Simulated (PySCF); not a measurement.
A series of related molecules.

All values: wB97X-D/def2-SVPD (PySCF) at GFN2-xTB geometries, gas phase, one conformer each. Core orbitals are frozen in the response; Δα² is half the sum of the squared differences of the principal polarisabilities.

**Question.** Rank by polarisability anisotropy Δα, lowest first.
A. `[OH:1][SiH:2]([OH:3])[C@H:4]1[CH2:5][CH2:6][NH:7]1` with H–O1–Si2–O3 39°, O1–Si2–O3–H 138°, O1–Si2–C4–C5 141°, Si2–C4–C5–C6 125°, C4–C5–C6–N7 -12°, C5–C6–N7–C4 13°, Si2–C4–N7–C6 -133°
B. `[OH:1][SiH:2]([OH:3])[CH:4]1[CH2:5][SiH2:6][CH2:7]1` with H–O1–Si2–O3 29°, O1–Si2–O3–H 171°, O1–Si2–C4–C5 -66°, Si2–C4–C5–Si6 136°, C4–C5–Si6–C7 -10°, C5–Si6–C7–C4 10°, Si2–C4–C7–Si6 -137°
C. `[OH:1][Si:2]([OH:3])([OH:4])[CH:5]1[CH2:6][CH2:7]1` with H–O1–Si2–O3 -39°, O1–Si2–O3–H -163°, O1–Si2–O4–H -37°

**Answer.** C (1.61 Å³), A (2.29 Å³), B (4.05 Å³).

**Question.** Rank by HOMO–LUMO gap, lowest first.
A. `CC1([SiH](O)O)CC1`
B. `O[SiH](O)SC1CC1`
C. `O[Si](O)(CCl)C1CC1`
D. `C1[SiH2]CC1[SiH](O)O`
E. `O[SiH](O)[SiH]1CC1`
F. `C1C[C@H]([SiH](O)O)N1`

**Answer.** E (9.88 eV), B (10.18 eV), F (10.50 eV), D (10.73 eV), C (11.18 eV), A (11.42 eV).

All values together:

| SMILES | formula | μ (D) | HOMO (eV) | LUMO (eV) | α (Å³) | Δα (Å³) | electrons | α per electron (Å³) |
| --- | --- | --- | --- | --- | --- | --- | --- | --- |
| O[SiH](O)[C@H]1CCN1 | C3H9NO2Si | 1.76 | -8.45 | 2.05 | 10.71 | 2.29 | 64 | 0.167 |
| O[SiH](O)C1C[SiH2]C1 | C3H10O2Si2 | 1.43 | -9.09 | 1.64 | 13.49 | 4.05 | 72 | 0.187 |
| O[Si](O)(CCl)C1CC1 | C4H9ClO2Si | 1.56 | -9.52 | 1.66 | 12.99 | 2.46 | 80 | 0.162 |
| CC1([SiH](O)O)CC1 | C4H10O2Si | 1.36 | -9.60 | 1.82 | 11.31 | 1.39 | 64 | 0.177 |
| O[Si](O)(O)C1CC1 | C3H8O3Si | 1.22 | -9.92 | 1.64 | 9.87 | 1.61 | 64 | 0.154 |
| O[SiH](O)SC1CC1 | C3H8O2SSi | 0.33 | -8.61 | 1.57 | 12.72 | 4.08 | 72 | 0.177 |
| O[SiH](O)[SiH]1CC1 | C2H8O2Si2 | 1.58 | -8.63 | 1.25 | 12.60 | 4.16 | 64 | 0.197 |

Conformers: `[OH:1][SiH:2]([OH:3])[C@H:4]1[CH2:5][CH2:6][NH:7]1` with H–O1–Si2–O3 39°, O1–Si2–O3–H 138°, O1–Si2–C4–C5 141°, Si2–C4–C5–C6 125°, C4–C5–C6–N7 -12°, C5–C6–N7–C4 13°, Si2–C4–N7–C6 -133°; `[OH:1][SiH:2]([OH:3])[CH:4]1[CH2:5][SiH2:6][CH2:7]1` with H–O1–Si2–O3 29°, O1–Si2–O3–H 171°, O1–Si2–C4–C5 -66°, Si2–C4–C5–Si6 136°, C4–C5–Si6–C7 -10°, C5–Si6–C7–C4 10°, Si2–C4–C7–Si6 -137°; `[OH:1][Si:2]([OH:3])([CH2:4][Cl:5])[CH:6]1[CH2:7][CH2:8]1` with H–O1–Si2–O3 -45°, O1–Si2–O3–H -168°, O1–Si2–C4–Cl5 173°, O1–Si2–C6–C7 -169°; `[CH3:1][C:2]1([SiH:3]([OH:4])[OH:5])[CH2:6][CH2:7]1` with C1–C2–Si3–O4 62°, C2–Si3–O4–H 55°, C2–Si3–O5–H 150°; `[OH:1][Si:2]([OH:3])([OH:4])[CH:5]1[CH2:6][CH2:7]1` with H–O1–Si2–O3 -39°, O1–Si2–O3–H -163°, O1–Si2–O4–H -37°; `[OH:1][SiH:2]([OH:3])[S:4][CH:5]1[CH2:6][CH2:7]1` with H–O1–Si2–O3 -163°, O1–Si2–O3–H 33°, O1–Si2–S4–C5 -173°, Si2–S4–C5–C6 -93°; `[OH:1][SiH:2]([OH:3])[SiH:4]1[CH2:5][CH2:6]1` with H–O1–Si2–O3 178°, O1–Si2–O3–H 40°, O1–Si2–Si4–C5 -156°.

**Question.** How closely does the mean polarisability follow the number of electrons in this set?

**Answer.** The correlation coefficient is 0.69; α per electron runs from 0.154 to 0.197 Å³.

Time and hardware: 7 timed runs behind this (TDDFT wB97X-D/def2-SVPD; inputs of 14 to 17 atoms) took 24 s to 1.7 min of wall time each (median 52 s), on one thread of various AMD EPYC, Arm Neoverse and Intel Xeon processors. The hosts were shared with other jobs, which can slow a run.
